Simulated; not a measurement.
Clusters of 5 atoms, binary: PBE0-D4/def2-TZVP single points on relaxed structures, gas phase. Each cluster is the lowest isomer that a short search found in that spin, judged at the geometry's level, and lower ones may exist. Core potentials for Sb, Te, no spin–orbit coupling. HOMO and LUMO are taken over both spins. Binding counts from free atoms in the multiplicity of their measured ground term, without zero-point energy. Singlets are spin-restricted. A dash marks a value that wasn't run or was left out as unsound. The structures are stationary points that may keep the symmetry of their start. Remarks come from the PBE and PBE0 runs and from stability tests at other levels; not every state was tested.

**Question.** Estimate the order by HOMO (eV), lowest first.
A. Te4As⁺ (singlet)
B. Li3Si2 (doublet)
C. AlSi4⁺ (singlet)
D. As4P (doublet)
E. B4C⁺ (doublet)
F. SbTe4 (doublet)
G. SiTe4 (singlet)
H. Al2B3 (doublet)

**Answer.** E (-13.51), C (-10.49), A (-10.07), H (-6.17), G (-6.00), D (-5.75), F (-5.55), B (-3.32).

In full:

| species | atoms | state | geometry | HOMO (eV) | LUMO (eV) | gap (eV) | binding per atom (eV) | lowest of the spins relaxed | point group (within 0.1 Å) | remarks |
| --- | --- | --- | --- | --- | --- | --- | --- | --- | --- | --- |
| As4P | 5 | doublet | B3LYP-D4/def2-SVP | -5.75 | -3.01 | 2.75 | 2.57 | doublet, of doublet/quartet | Cs | – |
| Te4As⁺ | 5 | singlet | PBE-D4/def2-SVP | -10.07 | -7.74 | 2.34 | – | singlet, of singlet/triplet/quintet | – | – |
| Al2B3 | 5 | doublet | PBE0-D4/def2-SVP | -6.17 | -3.51 | 2.66 | 3.12 | doublet, of doublet/quartet | Cs | spin-contaminated (⟨S²⟩ up to 0.87) |
| B4C⁺ | 5 | doublet | PBE0-D4/def2-SVP | -13.51 | -9.94 | 3.57 | – | doublet, of doublet/quartet | C2v | spin-contaminated (⟨S²⟩ up to 0.92) |
| AlSi4⁺ | 5 | singlet | PBE-D4/def2-SVP | -10.49 | -7.61 | 2.89 | – | – | C2v | restricted SCF unstable in HF |
| Li3Si2 | 5 | doublet | PBE0-D4/def2-TZVP | -3.32 | -1.24 | 2.08 | 1.91 | doublet, of doublet/quartet | Cs | – |
| SiTe4 | 5 | singlet | r2SCAN-D4/def2-SVP | -6.00 | -3.11 | 2.89 | 2.38 | singlet, of singlet/triplet/quintet | C2 | – |
| SbTe4 | 5 | doublet | PBE-D4/def2-SVP | -5.55 | -3.31 | 2.25 | 2.06 | doublet, of doublet/quartet | – | – |

The gap (eV) runs from 2.08 (Li3Si2) to 3.57 (B4C⁺).

Wall-clock times with 5 atoms in the input, where recorded: PBE-D4/def2-SVP relaxation (3 runs), 7 to 10 s each; PBE0-D4/def2-TZVP single point (22 runs), 1.9 to 29 s each; PBE0-D4/def2-SVP relaxation (2 runs), 6 to 15 s each; r2SCAN-D4/def2-SVP relaxation, 18 s; B3LYP-D4/def2-SVP relaxation, 25 s; PBE0-D4/def2-TZVP relaxation, 54 s. They ran on 4 threads of various Arm Neoverse and Intel Xeon processors. Launch command of the longest: `dft run in.yaml --threads 4 --pin off --events-out ev --progress --plain --max-ram 3916MiB`. This isn't a like-for-like benchmark. The hosts were shared with other jobs. The program was a development build.
